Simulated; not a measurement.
## Match the barriers

Saddle point of CH9Cl3OSi2, closed shell (CH₆Cl₂Si₂ ([CH3][Si]([SiH3])([Cl])[Cl]) + HCl + H₂O → CH₃Cl₃Si ([CH3][Si]([Cl])([Cl])[Cl]) + SiH₄ + H₂O; bonds formed: Si1–Cl7, Si2–H8, H6–O9; bonds broken: Si1–Si2, H6–Cl7, H8–O9), PBE0-D4/def2-TZVP structure:

```
atom    x (Å)    y (Å)    z (Å)
 Si1   0.0695  -0.7669  -0.4987
 Si2  -0.6102   0.5645   1.5356
 Cl3  -0.4290  -2.3262   0.9270
 Cl4   1.9385  -1.4595  -1.0179
  C5  -1.2895  -1.1165  -1.7196
  H6   1.9616   1.4282  -0.2011
 Cl7   0.4307   1.3366  -1.5166
  H8   1.0966   0.4943   0.8504
  O9   2.1934   1.1298   0.7266
 H10  -0.3971   2.0407   1.6264
 H11  -0.4261  -0.0495   2.8688
 H12  -1.9727   0.3493   0.9896
 H13  -2.1888  -0.5664  -1.4338
 H14  -0.9864  -0.7871  -2.7131
 H15  -1.5146  -2.1831  -1.7151
 H16   2.1242   1.9118   1.2914
```

Basis: def2-TZVPP, with def2-QZVPP for the basis limit; cores frozen in the correlated methods. Extrapolation: Hartree–Fock as exp(−7.88 √X), correlation as X^−2.97. Four methods, as single points on the PBE0-D4 structures, gave these electronic barriers from the start structure: 1.171, 1.752, 2.384, 3.243 eV.

(1) The methods were, in alphabetical order, BHLYP-D4, HF, r2SCAN-D4, SPW92. Which gave which? (A judgement: the text doesn't fix the answer.)

The T1 diagnostic stays at or below 0.011.

Answers

(1) Computed: SPW92 1.171; r2SCAN-D4 1.752; BHLYP-D4 2.384; HF 3.243 eV. For comparison, CCSD(T) at an estimated basis limit (MP2 extrapolated from triple and quadruple zeta, plus CCSD(T) − MP2 in triple zeta) gives 2.087 eV.

Labels in which every atom is bracketed show which atoms are joined, not bond orders.

For scale, one of the runs: CCSD(T)/def2-TZVPP, 398 basis functions, launched by `dft run in.yaml --threads 4 --pin off --events-out ev --progress --plain --max-ram 66560MiB --backend cuda --devices 0, --max-vram 37GiB`. The run took 19 s on 4 CPU threads of an AMD EPYC 7R13 and a share of one NVIDIA H100 (shared host), with 1.7 GiB of host memory at its peak.
